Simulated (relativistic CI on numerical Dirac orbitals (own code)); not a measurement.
## Slater and spin-orbit integrals, Ra LI

Calculated at this level of theory: Dirac-Coulomb-Breit CI, separate exchange-only KLI orbitals for each configuration, model QED (radiative potential, 1s self-energy scaled to tabulated hydrogen-like ionisation energies), unscaled Slater integrals (own radial code, finite nucleus).

Slater integrals F^k, G^k are unscaled and averaged over j, outside the closed core [Ar] 3d10; ζ comes from projecting the Hamiltonian with its Breit term on Σ l·s of the shell.

- 4s2.4p6.4d2: F^2(4d,4d) = 307250, F^4(4d,4d) = 209490, ζ(4d) = 153270 cm⁻¹; <r>(4d) = 0.3245, <r^2>(4d) = 0.1205 (bohr units).
- 4s2.4p6.4d.4f: ζ(4d) = 153100, F^2(4d,4f) = 310820, F^4(4d,4f) = 201500, G^1(4d,4f) = 301590, G^3(4d,4f) = 213450, G^5(4d,4f) = 158540, ζ(4f) = 31016 cm⁻¹; <r>(4d) = 0.3248, <r^2>(4d) = 0.1207, <r>(4f) = 0.2981, <r^2>(4f) = 0.1002 (bohr units).
- 4s2.4p5.4d3: ζ(4p) = 1.2456e+06, F^2(4d,4d) = 307190, F^4(4d,4d) = 209440, F^2(4p,4d) = 306420, G^1(4p,4d) = 376820, G^3(4p,4d) = 242090, ζ(4d) = 152790 cm⁻¹; <r>(4p) = 0.3256, <r^2>(4p) = 0.1204, <r>(4d) = 0.3246, <r^2>(4d) = 0.1206 (bohr units).

Q: Give the Racah parameters of the d shell in 4s2.4p6.4d2.

A: B = F²/49 − 5F⁴/441 = 3895 cm⁻¹ and C = 35F⁴/441 = 16626 cm⁻¹.

Averages of the first 10 configurations, taken without configuration mixing, which lowers the lowest level and can move excited configurations by several eV; other configurations of the list can lie among them:

```json
{"Configuration": "4s2.4p6.4d2", "Parity": "even", "States": "45", "Average energy above the lowest level (eV)": "63.5"}
{"Configuration": "4s2.4p6.4d.4f", "Parity": "odd", "States": "140", "Average energy above the lowest level (eV)": "346.4"}
{"Configuration": "4s2.4p5.4d3", "Parity": "odd", "States": "720", "Average energy above the lowest level (eV)": "387.6"}
{"Configuration": "4s2.4p5.4d2.4f", "Parity": "even", "States": "3780", "Average energy above the lowest level (eV)": "667.4"}
{"Configuration": "4s.4p6.4d3", "Parity": "even", "States": "240", "Average energy above the lowest level (eV)": "697.6"}
{"Configuration": "4s.4p6.4d2.4f", "Parity": "odd", "States": "1260", "Average energy above the lowest level (eV)": "977.6"}
{"Configuration": "4s2.4p6.4d.5s", "Parity": "even", "States": "20", "Average energy above the lowest level (eV)": "887.7"}
{"Configuration": "4s2.4p6.4f.5s", "Parity": "odd", "States": "28", "Average energy above the lowest level (eV)": "1169.7"}
{"Configuration": "4s2.4p6.4d.5p", "Parity": "odd", "States": "60", "Average energy above the lowest level (eV)": "1023.5"}
{"Configuration": "4s2.4p6.4f2", "Parity": "even", "States": "91", "Average energy above the lowest level (eV)": "632.7"}
```

The calculation behind this took 2.2 s on one thread of Arm Neoverse N1. The host was shared with other jobs.
